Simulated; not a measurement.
Mc, configuration [Rn] 5f14 6d10 7s2 7p3 (a chosen configuration; the ground configuration is not known). All-electron calculation, scalar-relativistic Kohn-Sham, r2SCAN, spin-unpolarised, spherical densities, finite nucleus; meta-GGA in the generalised Kohn-Sham scheme; Fermi nuclear charge, rms radius 6.1 fm (estimated from 0.836 A^(1/3) + 0.57 fm). Program: a radial shooting solver on a logarithmic mesh with Libxc functionals.

Normalised radial functions P(r) = r R(r), r in bohr:

r	5d	6p	7p
0.0008282	0.0001	0.0055	0.0016
0.0009719	0.0001	0.0070	0.0020
0.001141	0.0001	0.0089	0.0026
0.001349	0.0002	0.0114	0.0033
0.001583	0.0003	0.0144	0.0042
0.001858	0.0005	0.0182	0.0053
0.00218	0.0007	0.0230	0.0067
0.002559	0.0011	0.0290	0.0084
0.003003	0.0017	0.0364	0.0106
0.003524	0.0025	0.0456	0.0132
0.004135	0.0038	0.0568	0.0165
0.004853	0.0056	0.0704	0.0204
0.005695	0.0084	0.0866	0.0251
0.006683	0.0125	0.1057	0.0307
0.007842	0.0184	0.1275	0.0370
0.009277	0.0277	0.1532	0.0444
0.01089	0.0404	0.1793	0.0520
0.01278	0.0585	0.2056	0.0596
0.01499	0.0839	0.2296	0.0666
0.01759	0.1186	0.2477	0.0718
0.02065	0.1650	0.2552	0.0740
0.02423	0.2251	0.2464	0.0714
0.02843	0.2999	0.2156	0.0624
0.03337	0.3883	0.1579	0.0457
0.03916	0.4853	0.0720	0.0207
0.04595	0.5802	-0.0378	-0.0111
0.05392	0.6557	-0.1585	-0.0462
0.06328	0.6874	-0.2676	-0.0777
0.07485	0.6420	-0.3362	-0.0975
0.08784	0.4973	-0.3252	-0.0940
0.1031	0.2427	-0.2200	-0.0632
0.121	-0.1028	-0.0285	-0.0073
0.142	-0.4815	0.2044	0.0603
0.1666	-0.7982	0.3993	0.1163
0.1955	-0.9408	0.4658	0.1342
0.2294	-0.8207	0.3444	0.0970
0.2692	-0.4183	0.0483	0.0093
0.3159	0.1898	-0.3208	-0.0977
0.3708	0.8438	-0.6018	-0.1754
0.4351	1.3542	-0.6459	-0.1794
0.5106	1.5829	-0.3953	-0.0949
0.604	1.4929	0.1038	0.0586
0.7088	1.1854	0.6274	0.2046
0.8318	0.8035	1.0186	0.2859
0.9761	0.4655	1.1736	0.2641
1.145	0.2292	1.0937	0.1394
1.344	0.0947	0.8607	-0.0540
1.577	0.0323	0.5813	-0.2655
1.851	0.0089	0.3383	-0.4480
2.172	0.0019	0.1691	-0.5701
2.549	0.0003	0.0720	-0.6204
2.992	0.0000	0.0257	-0.6040
3.511	0.0000	0.0076	-0.5362
4.153	0.0000	0.0017	-0.4311
4.873	0.0000	0.0003	-0.3196
5.719	0.0000	0.0000	-0.2148
6.711	0.0000	0.0000	-0.1295
7.876	0.0000	0.0000	-0.0693
9.242	0.0000	0.0000	-0.0325
10.85	0.0000	0.0000	-0.0131

5d: eigenvalue -335.19 eV, 2 radial nodes at r = 0.116, 0.302 bohr, <r> = 0.562 bohr, 90 % of the charge inside 0.808 bohr. 6p: eigenvalue -87.855 eV, 4 radial nodes at r = 0.0436, 0.123, 0.275, 0.585 bohr, <r> = 1.08 bohr, 90 % of the charge inside 1.53 bohr. 7p: eigenvalue -4.303 eV, 5 radial nodes at r = 0.0436, 0.123, 0.273, 0.569, 1.29 bohr, <r> = 3.26 bohr, 90 % of the charge inside 4.92 bohr.

Cost: the calculation behind this took 0.19 s on one thread (processor not recorded).
